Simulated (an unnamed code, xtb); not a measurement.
**Two structures of CH10BNSi2**

We compare I, `BN([SiH3])[SiH2]C`, a singlet, with II, a singlet given by its coordinates. Both are isolated molecules in the gas phase, relaxed with B3LYP/def2-SVP; the shapes shown needn't be the lowest conformers.

I (Å):

```xyz
15

C    -1.3260    0.8658   -0.6804
B     1.8788   -0.6765   -0.0115
N     1.3073    0.3765    0.7392
Si    2.3101    1.6402    1.4840
Si   -0.4724    0.3982    0.9255
H     1.1579   -1.5266   -0.4895
H     3.0737   -0.7399   -0.1858
H     2.2455    1.5479    2.9716
H     3.7147    1.4800    1.0265
H     1.7975    2.9845    1.0863
H    -0.7719    1.4123    1.9811
H    -0.9307   -0.9374    1.3988
H    -1.0999    0.1333   -1.4716
H    -2.4195    0.8925   -0.5414
H    -1.0000    1.8597   -1.0266
```

II (Å):

```yaml
atoms:
  - { symbol: C, position_ang: [0.6117, 0.5891, 2.6471] }
  - { symbol: B, position_ang: [-2.2950, 1.5452, 0.0708] }
  - { symbol: N, position_ang: [-0.2462, -0.3930, -0.1184] }
  - { symbol: Si, position_ang: [-1.2536, 0.4756, -1.3057] }
  - { symbol: Si, position_ang: [-0.7386, 0.0516, 1.4644] }
  - { symbol: H, position_ang: [-2.1605, 2.7499, 0.0959] }
  - { symbol: H, position_ang: [-3.3790, 1.1226, 0.4073] }
  - { symbol: H, position_ang: [-0.3820, 1.2272, -2.2663] }
  - { symbol: H, position_ang: [-2.0474, -0.4790, -2.1458] }
  - { symbol: H, position_ang: [0.4513, -1.1031, -0.3235] }
  - { symbol: H, position_ang: [-1.5684, 1.3852, 1.2675] }
  - { symbol: H, position_ang: [-1.7026, -0.8479, 2.1581] }
  - { symbol: H, position_ang: [0.1837, 0.9622, 3.5915] }
  - { symbol: H, position_ang: [1.2582, -0.2721, 2.8897] }
  - { symbol: H, position_ang: [1.2418, 1.3753, 2.2036] }
```

Close contacts (Å): C1–Si5 1.87, B2–Si4 2.03, N3–Si4 1.78, N3–Si5 1.72, Si4–Si5 2.85, C1–H13 1.10, C1–H14 1.10, C1–H15 1.10, B2–H6 1.21, B2–H7 1.21, B2–H11 1.41, N3–H10 1.02, Si4–H8 1.50, Si4–H9 1.50, Si5–H11 1.58, Si5–H12 1.49.

Task: Which of the two would you expect CCSD(T)/def2-SVP + ΔMP2/def2-TZVPP electronic energies to favour?

Result: Structure I; the calculation gives E(II) − E(I) = +30.2 kcal/mol.

The same difference at several levels:

```
                             level        geometry  E(II) − E(I) (kcal/mol)  departure from the last row (kcal/mol)  job, with rough time for the two
                    B3LYP/def2-SVP  B3LYP/def2-SVP                     +33.1                                    +2.9               optimisation, 2 min
                       HF/def2-SVP  B3LYP/def2-SVP                     +43.4                                   +13.2           part of the CCSD(T) run
                      MP2/def2-SVP  B3LYP/def2-SVP                     +35.0                                    +4.8           part of the CCSD(T) run
                  CCSD(T)/def2-SVP  B3LYP/def2-SVP                     +35.0                                    +4.8                      single point
CCSD(T)/def2-SVP + ΔMP2/def2-TZVPP  B3LYP/def2-SVP                     +30.2                                                        single point, 47 s
```

None of the levels shown reverses the order. The largest departure from CCSD(T)/def2-SVP + ΔMP2/def2-TZVPP is that of HF/def2-SVP, 13.2 kcal/mol. Levels run at GFN2-xTB geometries aren't shown. The last row adds to CCSD(T) the change of the MP2 difference between the two basis sets, here −4.8 kcal/mol, a large step that makes the value less sure.

With thermal terms from frequencies at re-optimised GFN2-xTB minima (ideal gas, soft modes damped towards free rotors, one conformer each, 298.15 K, 1 atm): the zero-point term adds +0.7 kcal/mol; ΔH is +30.7 and ΔG +31.2 kcal/mol.

The correlated steps freeze 13 core orbitals. Programs: unnamed code, xtb 6.7.1; the last row on 2 threads of Intel(R) Xeon(R) Platinum 8375C CPU @ 2.90GHz (Ice Lake) on a shared host.

Wall time of the runs with 15 atoms in the input: unnamed code (10 runs), 0.28 to 85 s each. They ran on 2 threads of Intel Xeon Platinum 8375C (Ice Lake). Each time covers all that its run computed. The machines were shared with other jobs. The unnamed code was a development build.
